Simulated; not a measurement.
System: C$_{4}$H$_{2}$FS, charge -1, multiplicity 1. It need not be the lowest isomer of its formula. Whether it binds its extra electron was not tested at this geometry. 
Geometry from a B3LYP-D3(BJ)/def2-TZVP optimisation:
```
C
C 1 1.3619
H 2 1.0790 1 127.70
F 1 1.3792 2 122.22 3 0.00
C 1 1.4200 2 115.96 3 -180.00
H 5 1.0870 1 120.75 2 180.00
C 5 1.3907 6 123.31 1 180.00
S 2 1.7447 3 126.39 1 -180.00
```
Charge -1, spin multiplicity 1.

Basis-set convergence of Hartree-Fock and CCSD(T) correlation energies (hartree) with the program. Cores are frozen in the correlated levels unless marked. Spin-orbit coupling is left out. No relativistic terms. This anion needs diffuse functions, which these sets lack.

```json
[
 {"basis": "cc-pV(D+d)Z", "functions": "103", "E(HF)": "-649.54896", "E(corr, CCSD(T))": "-0.90435"},
 {"basis": "cc-pV(T+d)Z", "functions": "217", "E(HF)": "-649.63944", "E(corr, CCSD(T))": "-1.13110"},
 {"basis": "cc-pV(Q+d)Z", "functions": "399", "E(HF)": "?", "E(corr, CCSD(T))": "?"}
]
```

Q: Some entries are withheld; supply them.

A: 
- cc-pV(Q+d)Z, E(HF): -649.66331
- cc-pV(Q+d)Z, E(corr, CCSD(T)): -1.20682
